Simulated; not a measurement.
Results of a calculation; reference values are marked as such.
Og, 118 electrons, occupied as [Rn] 5f14 6d10 7s1 7p6 6f1 (a chosen configuration; the ground configuration is not known). Code: a radial shooting solver on a logarithmic mesh with Libxc functionals. Model: Dirac Kohn-Sham, PBE, spin-unpolarised, spherical densities, finite nucleus; open shells fill j = l - 1/2 first; Fermi nuclear charge, rms radius 6.14 fm (estimated from 0.836 A^(1/3) + 0.57 fm). Some entries of the table are withheld. Estimate them.

| orbital | occ. | eigenvalue (hartree) | r(max) (bohr) |
|---|---|---|---|
| 1s1/2 | 2 | -8142.270 | 0.004508 |
| 2s1/2 | 2 | -1700.804 | 0.03106 |
| 2p1/2 | 2 | -1668.368 | 0.01922 |
| 2p3/2 | 4 | -1125.409 | 0.03246 |
| 3s1/2 | 2 | -462.1138 | 0.09047 |
| 3p1/2 | 2 | -443.9970 | (1) |
| 3p3/2 | 4 | -311.4741 | (2) |
| 3d3/2 | 4 | -280.8756 | 0.08035 |
| 3d5/2 | 6 | -259.9405 | 0.08634 |
| 4s1/2 | 2 | -136.2532 | 0.2010 |
| 4p1/2 | 2 | -126.8513 | 0.1945 |
| 4p3/2 | 4 | -88.41521 | 0.2405 |
| 4d3/2 | 4 | -73.33891 | (3) |
| 4d5/2 | 6 | -67.53890 | (4) |
| 4f5/2 | 6 | -47.84684 | 0.1928 |
| 4f7/2 | 8 | -46.11117 | 0.1975 |
| 5s1/2 | 2 | -37.87548 | 0.3980 |
| 5p1/2 | 2 | -33.47002 | 0.3989 |
| 5p3/2 | 4 | -22.03264 | 0.4831 |
| 5d3/2 | 4 | -15.49956 | (5) |
| 5d5/2 | 6 | -13.95181 | (6) |
| 6s1/2 | 2 | -8.35093 | 0.7706 |
| 6p1/2 | 2 | -6.61674 | 0.7984 |
| 5f5/2 | 6 | -6.10951 | 0.5416 |
| 5f7/2 | 8 | -5.74960 | 0.5530 |
| 6p3/2 | 4 | -3.87915 | 0.9828 |
| 6d3/2 | 4 | -1.76095 | (7) |
| 6d5/2 | 6 | -1.50177 | (8) |
| 7s1/2 | 1 | -1.28280 | 1.617 |
| 7p1/2 | 2 | -0.81209 | 1.787 |
| 7p3/2 | 4 | -0.42853 | 2.352 |
| 6f5/2 | 1 | -0.01561 | 16.20 |
| 6f7/2 | 0 | -0.01558 | 16.22 |

Answer. 
(1) 3p1/2 r(max) (bohr): 0.08143
(2) 3p3/2 r(max) (bohr): 0.1069
(3) 4d3/2 r(max) (bohr): 0.2265
(4) 4d5/2 r(max) (bohr): 0.2378
(5) 5d3/2 r(max) (bohr): 0.4949
(6) 5d5/2 r(max) (bohr): 0.5172
(7) 6d3/2 r(max) (bohr): 1.116
(8) 6d5/2 r(max) (bohr): 1.177

The calculation behind this took 0.35 s of wall time on one thread (processor not recorded).
